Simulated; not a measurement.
`B[SiH2]B(C)[SiH3]` + `N=C[SiH3]` → `CB([SiH3])[SiH3]` + `B[SiH2]C=N`  (redistribution)

Isolated molecules relaxed with PBE0-D4/def2-TZVP; ΔE leaves out vibrations. CCSD(T)/CBS adds triple-zeta CCSD(T) − MP2 to the extrapolated MP2 energy (def2 sets, frozen cores). Each species was taken in one conformer, which may not be the lowest.

| species | MP2/CBS(def2) energy (Eh) |
| --- | --- |
| `B[SiH2]B(C)[SiH3]` | -671.63655 |
| `N=C[SiH3]` | -384.73989 |
| `CB([SiH3])[SiH3]` | -646.28707 |
| `B[SiH2]C=N` | -410.08630 |

(1) Work out ΔE.

Largest T1 diagnostic among the species: 0.015.

Results:

(1) ΔE = (-646.28707) + (-410.08630) − (-671.63655) − (-384.73989) = 0.00307 Eh = +8.1 kJ/mol. CCSD(T)/CBS gives +7.2 kJ/mol.

In def2-TZVPP, CCSD(T) changes the Hartree–Fock value by +6.9 kJ/mol (the triples alone add +1.4 kJ/mol) and MP2 changes it by +7.8 kJ/mol.

Wall times of runs on species here: PBE0-D4/def2-TZVP vibrational analysis (3 runs), 52 s to 2 min each. They ran on 2 threads of AMD EPYC 7R13 or Arm Neoverse V2, plus one NVIDIA H100 GPU for one of the runs. Shared hosts and GPUs; development build.
